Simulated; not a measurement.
Reactions of H7OPSi2 (`O[SiH2][SiH2]P`).

Computed with an electronic-structure code on PBE0-D4/def2-TZVP structures; ΔE is electronic, products minus reactants. CCSD(T)/CBS adds triple-zeta CCSD(T) − MP2 to the extrapolated MP2 energy (def2 sets, frozen cores). This one scheme is used for every species. DFT in def2-TZVPP. B3LYP here is the variant with VWN-RPA as its local correlation; programs differ in this. For Se outer-core shells are correlated without core-valence functions, which leaves a few kJ/mol of doubt a bond. Scalar relativity is left out up to krypton. Each species was taken in one conformer, which may not be the lowest.

| reaction | MP2/CBS(def2) (eV) | ωB97X-V (eV) | B3LYP-D4 (eV) | r2SCAN-D4 (eV) | CCSD(T)/CBS(def2) (eV) |
| --- | --- | --- | --- | --- | --- |
| `O[SiH2][SiH2]P` + CH₄ → `C[SiH2]P` + `O[SiH3]` | 0.01 | 0.07 | 0.11 | 0.12 | 0.06 |
| `O[SiH2][SiH2]P` + HCl → `O[SiH2][SiH2]Cl` + PH₃ | -0.73 | -0.73 | -0.72 | -0.69 | -0.70 |
| `O[SiH2][SiH2]P` + `N=C=O` → `O=C=N[SiH2]O` + `[SiH3]P` | -1.20 | -1.10 | -1.10 | -1.05 | -1.12 |
| `O[SiH2][SiH2]P` + CH₃OH → `CO[SiH2]P` + `O[SiH3]` | -1.01 | -0.93 | -0.93 | -0.89 | -0.93 |
| `O[SiH2][SiH2]P` → `O[SiH]` + `[SiH3]P` | 2.01 | 1.97 | 1.84 | 2.07 | 1.89 |
| `O[SiH2][SiH2]P` + `C[SiH](O)F` → `C[SiH](F)O[SiH2]O` + `[SiH3]P` | -1.45 | -1.38 | -1.40 | -1.35 | -1.40 |
| `O[SiH2][SiH2]P` + H₂Se → `P[SiH2][SeH]` + `O[SiH3]` | -0.79 | -0.62 | -0.61 | -0.62 | -0.68 |
| `O[SiH2][SiH2]P` + `BS` → `PBS` + `O[SiH2][SiH3]` | 0.07 | 0.05 | 0.06 | 0.03 | 0.06 |
| `O[SiH2][SiH2]P` + `CN[SiH2]O` → `CN([SiH2]O)[SiH2]O` + `[SiH3]P` | -0.83 | -0.73 | -0.73 | -0.72 | -0.76 |
| `O[SiH2][SiH2]P` + H₂S → `O[SiH2][SiH2]S` + PH₃ | -0.37 | -0.35 | -0.35 | -0.35 | -0.34 |

Largest T1 diagnostic: 0.018, for `N=C=O`.

Wall-clock times of runs on species here (2 to 15 atoms): PBE0-D4/def2-TZVPP single point (24 runs), 0.2 to 8 s each on 2 to 4 threads, plus one NVIDIA H100 GPU for 2 of the runs; PBE0-D4/def2-TZVP vibrational analysis (20 runs), 1.5 s to 2.7 min each on 2 to 4 threads. They ran on various AMD EPYC, Arm Neoverse and Intel Xeon processors (where recorded). Some hosts and some GPUs were shared, so the times are rough. The program was a development build.
